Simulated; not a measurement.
Ionisation ladder of uranium, from U XLV to U LXVI. Each ion is in the ground configuration listed by NIST, and IE = E(next ion) - E(this ion). Calculated with a radial shooting solver on a logarithmic mesh with Libxc functionals: scalar-relativistic Kohn-Sham, PBEsol, spin-polarised, spherical densities, finite nucleus; open shells are filled with parallel spins first (spin-orbit coupling, left out, can overturn this in heavy ions); Fermi nuclear charge, rms radius 5.8571 fm.

species       configuration  IE, Delta-SCF (eV)  -e(HOMO) (eV)     HOMO  IE, NIST (eV)       kind  error (eV)
U XLV         [Kr] 4d10 4f2              2135.4         2098.8    4f up           2140     theory        -4.6
U XLVI        [Kr] 4d10 4f1              2210.5         2173.6    4f up           2220     theory        -9.5
U XLVII           [Kr] 4d10              2602.6         2569.5       4d           2578     theory       +24.6
U XLVIII           [Kr] 4d9              2673.0         2639.7  4d down           2646     theory       +27.0
U XLIX             [Kr] 4d8              2743.8         2710.4  4d down           2718     theory       +25.8
U L                [Kr] 4d7              2814.9         2781.3  4d down           2794     theory       +20.9
U LI               [Kr] 4d6              2886.2         2852.6  4d down           2867     theory       +19.2
U LII              [Kr] 4d5              2976.3         2941.7    4d up           2938     theory       +38.3
U LIII             [Kr] 4d4              3049.9         3015.1    4d up           3073     theory       -23.1
U LIV              [Kr] 4d3              3123.9         3088.9    4d up           3147     theory       -23.1
U LV               [Kr] 4d2              3198.2         3163.1    4d up           3228     theory       -29.8
U LVI              [Kr] 4d1              3272.7         3237.5    4d up           3301     theory       -28.3
U LVII                 [Kr]              3686.9         3653.1       4p           3602     theory       +84.9
U LVIII   [Ar] 3d10 4s2 4p5              3759.8         3726.3  4p down           3675     theory       +84.8
U LIX     [Ar] 3d10 4s2 4p4              3831.6         3798.8  4p down           3753     theory       +78.6
U LX      [Ar] 3d10 4s2 4p3              3924.8         3890.2    4p up           3827     theory       +97.8
U LXI     [Ar] 3d10 4s2 4p2              3999.1         3964.8    4p up           4214     theory      -214.9
U LXII    [Ar] 3d10 4s2 4p1              4072.2         4038.6    4p up           4299     theory      -226.8
U LXIII       [Ar] 3d10 4s2              4534.0         4499.6       4s           4513     theory       +21.0
U LXIV        [Ar] 3d10 4s1              4618.7         4584.0    4s up           4598  semi-emp.       +20.7
U LXV             [Ar] 3d10              7473.2         7393.8       3d           7393     theory       +80.2
U LXVI             [Ar] 3d9              7642.5         7562.6  3d down           7550     theory       +92.5

Reference values: NIST Atomic Spectra Database (exp. = measured, semi-emp. = semi-empirical, theory = theoretical value adopted there). The ionisation energy per charge of the ion left behind rises most, in proportion, at U LXV ([Ar] 3d10), from 72.167 to 114.97 eV. Open shells are spherical and high-spin; term and fine-structure splittings are not resolved. Spin-orbit splitting is averaged out at the scalar-relativistic level.

Run times: 23 timed runs behind this took 0.15 to 0.22 s of wall time each (median 0.19 s), on one thread (processor not recorded).
